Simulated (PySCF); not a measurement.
An unknown is described by computed data only.

Elements present: B, C, H and O. Monoisotopic mass: 102.0852 u.

| Quantity | Value |
| --- | --- |
| 13C NMR | chemical shifts (computed TMS as zero) by class: 70.2 (1 C), 55.8 (1 C), 23.9 (2 C) ppm [GIAO PBE0/pcSseg-1] |
| Polarisability | 73.4 au [B3LYP/def2-SVPD] |
| NMR, other nuclei | isotropic shieldings of nuclei other than C and H, by class: 75 (1 B), 169 (1 O), 209 (1 O) ppm [GIAO PBE0/pcSseg-1] |
| Triplet | lowest triplet excitation (Tamm–Dancoff): 6.82 eV [TDA B3LYP/def2-SVPD] |
| 1H NMR | chemical shifts (computed TMS as zero) by class: 4.09 (1 H), 3.96 (1 H), 3.72 (3 H), 1.36 (6 H) ppm [GIAO PBE0/pcSseg-1] |
| Rotational structure | rotational constants A, B, C: 4.284, 1.578, 1.553 GHz [PBE0-D3(BJ)/def2-SVP] |
| XPS | B1s 196.8, C1s 290.5 (×2), C1s 292.1, C1s 292.5, O1s 538.0, O1s 538.5 eV [ΔSCF SCAN, pcX-2 on the ionised atom, pcseg-1 elsewhere, spin-free X2C] |
| Couplings | largest of the computed one-bond spin–spin couplings (means over like bonds): 11B–1H +174.5, 13C–1H +149.8, 13C–1H +147.7 (×3), 13C–1H +133.3 (×6), 13C–13C +38.4 (×2), 17O–13C +19.4, 17O–13C +16.9, 17O–11B -9.1 Hz [B3LYP/pcJ-1, spin–dipole term left out for some pairs] |
| Dipole | 1.49 D [B3LYP/def2-SVPD] |

Gas-phase values; electronic properties from PySCF, density fitting. Levels stand in brackets. The structure is a single PBE0-D3(BJ)/def2-SVP conformer in the gas phase; no vibrational or solvent corrections. Each NMR value is the plain mean over a class of atoms that symmetry, rotation or inversion makes alike.

**Question.** Which formula fits the mass and the elements?

**Answer.** C4H11BO2 (calculated 102.0852). No other formula that holds each of these elements comes within 0.0003 u with a fitting electron parity and a possible valence count.

**Question.** What is the compound? Reason from the data.

**Answer.** Numbering: `[CH3:1][O:2][BH:3][O:4][CH:5]([CH3:6])[CH3:7]`. 4 carbons fall into 3 classes; from least to most shielded: sp3 carbon bound to oxygen [C5] (70.2 ppm), methoxy carbon [C1] (55.8 ppm), methyl carbon [C6/C7] (23.9 ppm, 2 C). Hydrogen classes from least to most shielded: 1 H on a three-coordinate boron, B3 (4.09 ppm), 1 H on an sp3 carbon bound to oxygen, C5 (3.96 ppm), 3 H on a methoxy carbon, C1 (3.72 ppm), 6 H on 2 methyl carbons, C6/C7 (1.36 ppm, a mean of values up to 1.2 ppm apart in this geometry). The other shieldings belong to: 75 ppm, three-coordinate boron [B3]; 169 ppm, boron-bound oxygen [O4]; 209 ppm, boron-bound oxygen [O2]. The couplings run between: +174.5 Hz, three-coordinate boron [B3] and its hydrogen; +149.8 Hz, sp3 carbon bound to oxygen [C5] and its hydrogen; +147.7 Hz, methoxy carbon [C1] and its hydrogen (with 2 like pairs); +133.3 Hz, methyl carbon [C6] and its hydrogen (with 5 like pairs); +38.4 Hz, sp3 carbon bound to oxygen [C5] and methyl carbon [C6] (with 1 like pair); +19.4 Hz, boron-bound oxygen [O4] and sp3 carbon bound to oxygen [C5]; +16.9 Hz, boron-bound oxygen [O2] and methoxy carbon [C1]; -9.1 Hz, boron-bound oxygen [O2] and three-coordinate boron [B3]. The core levels belong to: B1s 196.8 eV, three-coordinate boron [B3]; C1s 290.5 eV, methyl carbon [C6/C7]; C1s 292.1 eV, sp3 carbon bound to oxygen [C5]; C1s 292.5 eV, methoxy carbon [C1]; O1s 538.0 eV, boron-bound oxygen [O4]; O1s 538.5 eV, boron-bound oxygen [O2]. One atom of each topological class was ionised and stands for its class. By its constants the optimised geometry is a nearly prolate symmetric top. Structure: `COBOC(C)C`. Computed isomers that give other values at the same levels: `CC(C)(C)B(O)O` (13C chemical shifts (computed TMS as zero) by class: 27.9 (3 C), 17.6 (1 C) ppm); `CCB(OC)OC` (13C chemical shifts (computed TMS as zero) by class: 51.6 (2 C), 9.5 (1 C), 7.3 (1 C) ppm); `CB(O)OC(C)C` (13C chemical shifts (computed TMS as zero) by class: 65.3 (1 C), 25.4 (2 C), -1.1 (1 C) ppm). The assignments are read from this structure; whether some other isomer fits the data as well wasn't checked.

The values belong to the conformer `[CH3:1][O:2][BH:3][O:4][CH:5]([CH3:6])[CH3:7]`: C1–O2–B3–O4 -179°, O2–B3–O4–C5 0°, B3–O4–C5–C6 63°.

Timing: 8 timed runs behind this (inputs of 18 atoms) needed 29 s to 7.2 min of wall time each (median 86 s), on one thread of various Arm Neoverse processors (where recorded). For example: PBE0/pcSseg-1 NMR shielding (4 runs), 29 to 47 s each; PBE0-D3(BJ)/def2-SVP geometry optimisation, 2.2 min; B3LYP/pcJ-1 indirect spin-spin coupling, 2.5 min; TDDFT B3LYP/def2-SVPD, 7.2 min. This isn't a like-for-like benchmark. Some hosts were shared, so the times are rough.
